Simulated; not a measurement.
Steps of a relaxation of C2H8N2Si, SMILES `C[SiH](N)C=N` with RKS PBE-D4/def2-SVP.

```sh
$ dft run in.yaml --threads 4 --pin off --events-out ev --progress --plain --max-ram 10444MiB
```

```yaml
crystal:
  periodic: [false, false, false]
  atoms:
    - {symbol: C, position_ang: [-0.759700, -0.481400, 1.539500]}
    - {symbol: Si, position_ang: [-0.394400, 0.232300, -0.143800]}
    - {symbol: N, position_ang: [-0.302400, -1.040100, -1.297100]}
    - {symbol: C, position_ang: [1.299400, 1.222400, -0.143500]}
    - {symbol: N, position_ang: [2.297100, 0.759900, -0.733900]}
    - {symbol: H, position_ang: [-0.934000, 0.386900, 2.254200]}
    - {symbol: H, position_ang: [0.007300, -1.096200, 1.902800]}
    - {symbol: H, position_ang: [-1.701900, -0.992100, 1.497200]}
    - {symbol: H, position_ang: [-1.502600, 1.081900, -0.604200]}
    - {symbol: H, position_ang: [-0.133300, -0.636300, -2.185700]}
    - {symbol: H, position_ang: [-1.169600, -1.533400, -1.307400]}
    - {symbol: H, position_ang: [1.246000, 2.195900, 0.386200]}
    - {symbol: H, position_ang: [2.068600, -0.134400, -1.149500]}
basis:
  gaussian: {orbitals: def2-SVP}
hamiltonian: {xc: pbe, dispersion: d4}
relax: {f_tol: 0.03, max_steps: 200}
```

Positions (Å) and forces (eV/Å) along the path, 10 of 11 steps:

```xyz
13
step=1 energy=-13044.9333 eV
C    -0.760   -0.481    1.540   -1.034    2.806   -0.022
Si   -0.394    0.232   -0.144    0.590    0.765    0.758
N    -0.302   -1.040   -1.297    1.387   -0.537    0.953
C     1.299    1.222   -0.143   -3.551   -0.366    0.717
N     2.297    0.760   -0.734    2.614    0.590   -0.505
H    -0.934    0.387    2.254    0.272   -0.654   -0.390
H     0.007   -1.096    1.903    1.577   -1.348    0.792
H    -1.702   -0.992    1.497   -1.043   -0.851    0.038
H    -1.503    1.082   -0.604   -0.582    0.863    0.154
H    -0.133   -0.636   -2.186    0.154    0.320   -1.791
H    -1.170   -1.533   -1.307   -0.985   -0.883   -0.263
H     1.246    2.196    0.386    0.723    0.312    0.016
H     2.069   -0.134   -1.149   -0.124   -1.018   -0.458
13
step=2 energy=-13045.3858 eV
C    -0.794   -0.446    1.548   -0.356    0.820    0.081
Si   -0.460    0.273   -0.153    0.475    0.534    0.025
N    -0.228   -1.010   -1.320   -0.320   -0.292    0.218
C     1.238    1.212   -0.198   -1.022   -0.440    0.598
N     2.294    0.719   -0.723    0.561    0.576    0.088
H    -0.936    0.388    2.281    0.100   -0.219   -0.173
H     0.024   -1.079    1.892    0.375   -0.379    0.161
H    -1.740   -1.008    1.540   -0.199   -0.276    0.043
H    -1.575    1.223   -0.518   -0.087    0.118    0.070
H    -0.135   -0.617   -2.258   -0.053   -0.148   -0.367
H    -1.029   -1.664   -1.308    0.346    0.017   -0.235
H     1.286    2.156    0.408    0.362    0.023   -0.340
H     2.077   -0.181   -1.176   -0.182   -0.334   -0.168
13
step=4 energy=-13045.3336 eV rejected
C    -0.824   -0.491    1.531   -0.019   -0.107    0.185
Si   -0.449    0.335   -0.106   -0.407   -0.455   -1.143
N    -0.263   -0.929   -1.322    0.057   -0.082   -0.361
C     1.204    1.258   -0.188    0.149   -0.102    0.374
N     2.281    0.707   -0.622    0.027    0.243   -0.862
H    -0.771    0.363    2.236   -0.062   -0.271    0.440
H    -0.111   -1.297    1.820    0.175    0.380   -0.058
H    -1.828   -0.968    1.602    0.000    0.356   -0.159
H    -1.519    1.342   -0.446   -0.178    0.067    0.173
H    -0.161   -0.700   -2.324   -0.040    0.127    0.366
H    -0.839   -1.775   -1.261    0.061    0.077    0.163
H     1.297    2.291    0.217    0.069    0.034    0.306
H     2.002   -0.170   -1.122    0.168   -0.266    0.578
13
step=5 energy=-13045.4822 eV
C    -0.814   -0.457    1.533   -0.017   -0.042    0.019
Si   -0.467    0.320   -0.146    0.015   -0.042   -0.152
N    -0.249   -0.955   -1.346   -0.250   -0.130   -0.073
C     1.214    1.232   -0.182    0.228    0.066    0.095
N     2.284    0.731   -0.700   -0.090   -0.028    0.246
H    -0.865    0.347    2.294    0.000   -0.031    0.058
H    -0.016   -1.168    1.825    0.046    0.030   -0.005
H    -1.781   -1.002    1.554   -0.016    0.043   -0.031
H    -1.564    1.318   -0.450    0.000    0.009    0.003
H    -0.218   -0.656   -2.331    0.027   -0.030    0.170
H    -0.891   -1.761   -1.283    0.215    0.205    0.024
H     1.320    2.253    0.278   -0.081   -0.146   -0.186
H     2.068   -0.236   -1.031   -0.076    0.096   -0.166
13
step=6 energy=-13045.4927 eV
C    -0.818   -0.455    1.532   -0.011   -0.014    0.022
Si   -0.468    0.327   -0.145    0.044    0.012   -0.079
N    -0.234   -0.947   -1.338   -0.171   -0.059   -0.021
C     1.215    1.233   -0.177    0.099    0.018    0.042
N     2.271    0.715   -0.702   -0.035    0.005    0.098
H    -0.861    0.337    2.307   -0.004   -0.023    0.018
H    -0.024   -1.174    1.816    0.030    0.011   -0.014
H    -1.791   -0.989    1.545   -0.019    0.012   -0.011
H    -1.563    1.326   -0.450   -0.026   -0.001   -0.016
H    -0.203   -0.659   -2.324    0.015    0.002    0.071
H    -0.849   -1.766   -1.265    0.097    0.059    0.021
H     1.327    2.251    0.278   -0.016   -0.078   -0.075
H     2.019   -0.233   -1.062   -0.004    0.055   -0.055
13
step=7 energy=-13045.4969 eV
C    -0.820   -0.454    1.525    0.004    0.019    0.034
Si   -0.467    0.337   -0.148    0.000   -0.011   -0.049
N    -0.242   -0.946   -1.331   -0.079    0.003   -0.018
C     1.221    1.237   -0.173    0.017   -0.034    0.020
N     2.278    0.715   -0.690   -0.038   -0.006   -0.015
H    -0.858    0.326    2.313    0.000   -0.020   -0.001
H    -0.025   -1.178    1.796    0.008    0.002   -0.007
H    -1.795   -0.982    1.530   -0.004    0.000   -0.008
H    -1.566    1.330   -0.458   -0.004    0.008   -0.014
H    -0.219   -0.673   -2.320    0.004   -0.004    0.023
H    -0.835   -1.778   -1.237    0.052    0.021    0.019
H     1.334    2.250    0.286    0.006   -0.007   -0.001
H     2.015   -0.220   -1.078    0.034    0.027    0.018
13
step=8 energy=-13045.4950 eV rejected
C    -0.836   -0.450    1.518    0.007   -0.006   -0.012
Si   -0.472    0.355   -0.149    0.106    0.020   -0.037
N    -0.268   -0.921   -1.332   -0.028   -0.070   -0.052
C     1.229    1.227   -0.159   -0.058   -0.021    0.026
N     2.277    0.724   -0.708    0.204    0.124    0.059
H    -0.888    0.310    2.324    0.002    0.008   -0.013
H    -0.034   -1.170    1.780   -0.021    0.013   -0.009
H    -1.805   -0.990    1.500   -0.005   -0.002    0.015
H    -1.533    1.380   -0.483   -0.043   -0.027    0.018
H    -0.319   -0.699   -2.332   -0.011   -0.017    0.068
H    -0.717   -1.822   -1.151   -0.025   -0.012   -0.041
H     1.351    2.223    0.330    0.032    0.057    0.013
H     2.035   -0.200   -1.123   -0.160   -0.067   -0.035
13
step=9 energy=-13045.4999 eV
C    -0.823   -0.449    1.517   -0.001    0.003   -0.003
Si   -0.466    0.346   -0.155    0.005   -0.021   -0.021
N    -0.255   -0.937   -1.337   -0.022    0.010    0.008
C     1.227    1.234   -0.159    0.013    0.012   -0.003
N     2.282    0.721   -0.687   -0.008   -0.001    0.003
H    -0.864    0.322    2.314    0.004   -0.001   -0.003
H    -0.026   -1.173    1.781   -0.003    0.002   -0.001
H    -1.797   -0.981    1.515   -0.001   -0.002    0.001
H    -1.554    1.349   -0.475   -0.006   -0.001   -0.004
H    -0.286   -0.694   -2.331    0.009    0.022   -0.005
H    -0.779   -1.805   -1.193    0.000   -0.021    0.023
H     1.344    2.237    0.318    0.002   -0.001    0.010
H     2.018   -0.205   -1.093    0.006   -0.002   -0.004
13
step=10 energy=-13045.4996 eV rejected
C    -0.826   -0.447    1.513    0.003    0.005   -0.006
Si   -0.466    0.352   -0.158   -0.005   -0.009    0.001
N    -0.261   -0.933   -1.337   -0.106   -0.174   -0.063
C     1.230    1.235   -0.154    0.000   -0.005    0.011
N     2.283    0.723   -0.685    0.001   -0.029   -0.028
H    -0.864    0.320    2.313    0.002    0.002   -0.004
H    -0.029   -1.173    1.772   -0.005    0.001    0.000
H    -1.800   -0.977    1.508    0.000   -0.001    0.003
H    -1.550    1.357   -0.484   -0.006   -0.004   -0.002
H    -0.312   -0.703   -2.336    0.003   -0.014    0.097
H    -0.752   -1.821   -1.169    0.100    0.185   -0.035
H     1.351    2.230    0.339    0.005    0.014    0.009
H     2.015   -0.197   -1.106    0.007    0.028    0.017
13
step=11 energy=-13045.5003 eV
C    -0.825   -0.448    1.514    0.002    0.002   -0.003
Si   -0.466    0.348   -0.157   -0.006   -0.011   -0.007
N    -0.260   -0.936   -1.337   -0.005    0.003   -0.004
C     1.229    1.235   -0.156    0.007   -0.002    0.011
N     2.283    0.723   -0.686    0.002   -0.001   -0.003
H    -0.863    0.322    2.312    0.001    0.001    0.000
H    -0.028   -1.173    1.776   -0.001    0.001    0.000
H    -1.799   -0.978    1.513    0.000    0.002    0.000
H    -1.553    1.351   -0.481   -0.002    0.000   -0.002
H    -0.299   -0.699   -2.333    0.003    0.009    0.001
H    -0.766   -1.812   -1.181    0.001   -0.009    0.009
H     1.348    2.232    0.333   -0.001    0.002    0.000
H     2.018   -0.199   -1.101   -0.002    0.002   -0.003
```

It took 13 s on 4 threads of an Arm Neoverse V2 on a shared host, with 0.15 GiB of host memory at the peak.
